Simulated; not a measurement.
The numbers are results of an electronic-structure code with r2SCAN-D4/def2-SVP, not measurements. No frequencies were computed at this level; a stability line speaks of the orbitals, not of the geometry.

Input:
```yaml
crystal:
  periodic: [false, false, false]
  atoms:
    - { symbol: V, position_ang: [0.032759, 0.02473, 0.192806] }
    - { symbol: F, position_ang: [0.368213, 1.491569, -0.407408] }
    - { symbol: F, position_ang: [-0.333516, -1.480818, 0.666662] }
    - { symbol: F, position_ang: [0.413904, 0.511692, 1.790112] }
    - { symbol: N, position_ang: [1.188186, -0.676563, -0.992298] }
    - { symbol: H, position_ang: [1.407323, -1.665947, -1.062264] }
    - { symbol: H, position_ang: [1.77278, -0.12813, -1.61631] }
    - { symbol: N, position_ang: [-1.586284, 0.126839, -0.581725] }
    - { symbol: H, position_ang: [-1.938915, 0.946784, -1.066577] }
    - { symbol: H, position_ang: [-2.30166, -0.590752, -0.51101] }
basis:
  gaussian: { orbitals: def2-svp }
hamiltonian:
  xc: r2scan
  dispersion: d4
relax:
  max_steps: 150
```

Output:

```
WARN dft: RAYON_NUM_THREADS=6 ignored (pool sized by the plan → 6); use --threads N
Functional definition: r2SCAN
1402 factors; their error is unknown
mean field evaluation 1: about -36849.5507 eV, gradient 1.1e2 eV
mean field evaluation 2: about -36436.6074 eV, gradient 4.1e2 eV
mean field evaluation 4: about -36863.2381 eV, gradient 6.5e1 eV
mean field evaluation 8: about -36870.2626 eV, gradient 3.8e-1 eV
mean field evaluation 16: about -36870.2144 eV, gradient 6.2e-4 eV
mean field -36870.21442922 eV, -1354.9553887450 hartree, gradient 6.0e-5 eV, S^2 0.000000; 0 other end points of the search recorded, 0 dependent functions left out
reference -36870.21446698 eV, -1354.9553901324 hartree; 34, 34 occupied and 87, 87 virtual orbitals, 1402 factors
relax step   1: F+E_penalty+E_count = -36870.26320838 eV  Δ(F+E_penalty+E_count) = +0.000e0 eV  max|allowed force component| = 4.899e0 eV/Å  Δτ_max = 0.0000 Å  (32 SCF iters, accepted)
these checks for a lower state are left out or cut short: starts, cluster_reference, orbital_swaps, neighbouring_geometries, increment
1402 factors; their error is unknown
mean field -36870.77998564 eV, -1354.9761725600 hartree, gradient 1.8e-5 eV, S^2 0.000000; 0 other end points of the search recorded, 0 dependent functions left out
reference -36870.78002449 eV, -1354.9761739879 hartree; 34, 34 occupied and 87, 87 virtual orbitals, 1402 factors
relax step   2: F+E_penalty+E_count = -36870.82811522 eV  Δ(F+E_penalty+E_count) = -5.649e-1 eV  max|allowed force component| = 1.885e0 eV/Å  Δτ_max = 0.0738 Å  (42 SCF iters, accepted)
these checks for a lower state are left out or cut short: starts, cluster_reference, orbital_swaps, neighbouring_geometries, increment
1402 factors; their error is unknown
mean field evaluation 32: about -36870.8432 eV, gradient 6.4e-4 eV
mean field -36870.84316849 eV, -1354.9784944868 hartree, gradient 7.7e-6 eV, S^2 0.000000; 0 other end points of the search recorded, 0 dependent functions left out
reference -36870.84320810 eV, -1354.9784959425 hartree; 34, 34 occupied and 87, 87 virtual orbitals, 1402 factors
relax step   3: F+E_penalty+E_count = -36870.89073389 eV  Δ(F+E_penalty+E_count) = -6.262e-2 eV  max|allowed force component| = 8.136e-1 eV/Å  Δτ_max = 0.2000 Å  (41 SCF iters, accepted)
these checks for a lower state are left out or cut short: starts, cluster_reference, orbital_swaps, neighbouring_geometries, increment
1402 factors; their error is unknown
mean field -36870.85777424 eV, -1354.9790312383 hartree, gradient 1.8e-5 eV, S^2 0.000000; 0 other end points of the search recorded, 0 dependent functions left out
reference -36870.85781382 eV, -1354.9790326928 hartree; 34, 34 occupied and 87, 87 virtual orbitals, 1402 factors
relax step   4: F+E_penalty+E_count = -36870.90576543 eV  Δ(F+E_penalty+E_count) = -1.503e-2 eV  max|allowed force component| = 1.374e0 eV/Å  Δτ_max = 0.1075 Å  (41 SCF iters, accepted)
these checks for a lower state are left out or cut short: starts, cluster_reference, orbital_swaps, neighbouring_geometries, increment
1402 factors; their error is unknown
mean field -36870.94294607 eV, -1354.9821612453 hartree, gradient 1.0e-5 eV, S^2 0.000000; 0 other end points of the search recorded, 0 dependent functions left out
reference -36870.94298537 eV, -1354.9821626894 hartree; 34, 34 occupied and 87, 87 virtual orbitals, 1402 factors
relax step   5: F+E_penalty+E_count = -36870.99076185 eV  Δ(F+E_penalty+E_count) = -8.500e-2 eV  max|allowed force component| = 1.763e-1 eV/Å  Δτ_max = 0.0414 Å  (36 SCF iters, accepted)
these checks for a lower state are left out or cut short: starts, cluster_reference, orbital_swaps, neighbouring_geometries, increment
1402 factors; their error is unknown
mean field -36870.94067021 eV, -1354.9820776091 hartree, gradient 1.4e-5 eV, S^2 0.000000; 0 other end points of the search recorded, 0 dependent functions left out
reference -36870.94070950 eV, -1354.9820790527 hartree; 34, 34 occupied and 87, 87 virtual orbitals, 1402 factors
relax step   6: F+E_penalty+E_count = -36870.98851105 eV  Δ(F+E_penalty+E_count) = +2.251e-3 eV  max|allowed force component| = 3.400e-1 eV/Å  Δτ_max = 0.0158 Å  (35 SCF iters, rejected (line search))
these checks for a lower state are left out or cut short: starts, cluster_reference, orbital_swaps, neighbouring_geometries, increment
1402 factors; their error is unknown
mean field evaluation 64: about -36870.9436 eV, gradient 2.7e-5 eV
mean field -36870.94362185 eV, -1354.9821860797 hartree, gradient 2.7e-5 eV, S^2 0.000000; 0 other end points of the search recorded, 0 dependent functions left out
reference -36870.94366116 eV, -1354.9821875243 hartree; 34, 34 occupied and 87, 87 virtual orbitals, 1402 factors
relax step   7: F+E_penalty+E_count = -36870.99142964 eV  Δ(F+E_penalty+E_count) = -6.678e-4 eV  max|allowed force component| = 2.081e-2 eV/Å  Δτ_max = 0.0049 Å  (34 SCF iters, accepted)
these checks for a lower state are left out or cut short: starts, cluster_reference, orbital_swaps, neighbouring_geometries, increment
1402 factors; their error is unknown
mean field -36870.94363267 eV, -1354.9821864776 hartree, gradient 2.0e-5 eV, S^2 0.000000; 0 other end points of the search recorded, 0 dependent functions left out
reference -36870.94367198 eV, -1354.9821879219 hartree; 34, 34 occupied and 87, 87 virtual orbitals, 1402 factors
relax step   8: F+E_penalty+E_count = -36870.99144219 eV  Δ(F+E_penalty+E_count) = -1.255e-5 eV  max|allowed force component| = 4.815e-3 eV/Å  Δτ_max = 0.0013 Å  (27 SCF iters, accepted)
1402 factors; their error is unknown
mean field -36870.94363267 eV, -1354.9821864776 hartree, gradient 2.0e-5 eV, S^2 0.000000; 1 other end points of the search recorded, 0 dependent functions left out
reference -36870.94367198 eV, -1354.9821879219 hartree; 34, 34 occupied and 87, 87 virtual orbitals, 1402 factors
Total energy: -36870.99148150 eV, -1354.9839448893 hartree
Atom 0 at     0.024638     0.013578     0.157461 Å, force     0.001112     0.001417     0.004635 eV/Å
Atom 1 at     0.364372     1.558143    -0.569541 Å, force     0.000065     0.000057     0.000399 eV/Å
Atom 2 at    -0.387184    -1.623924     0.580113 Å, force     0.000121     0.000145     0.000404 eV/Å
Atom 3 at     0.408405     0.507996     1.776830 Å, force    -0.001138    -0.001478    -0.004815 eV/Å
Atom 4 at     1.338353    -0.682096    -0.909207 Å, force     0.000710     0.000097     0.000728 eV/Å
Atom 5 at     1.443756    -1.686031    -1.037427 Å, force     0.000320    -0.000776    -0.000493 eV/Å
Atom 6 at     1.815144    -0.113604    -1.605570 Å, force     0.000540     0.000121    -0.000789 eV/Å
Atom 7 at    -1.688145     0.195088    -0.459780 Å, force    -0.000382     0.000380     0.000959 eV/Å
Atom 8 at    -1.962598     0.981356    -1.044493 Å, force    -0.000584     0.000450    -0.000686 eV/Å
Atom 9 at    -2.333950    -0.591103    -0.476398 Å, force    -0.000766    -0.000412    -0.000342 eV/Å
Dipole moment:    -0.155904    -0.200758    -0.657593 e Å
```

Cost: around 70 core-seconds (rough).
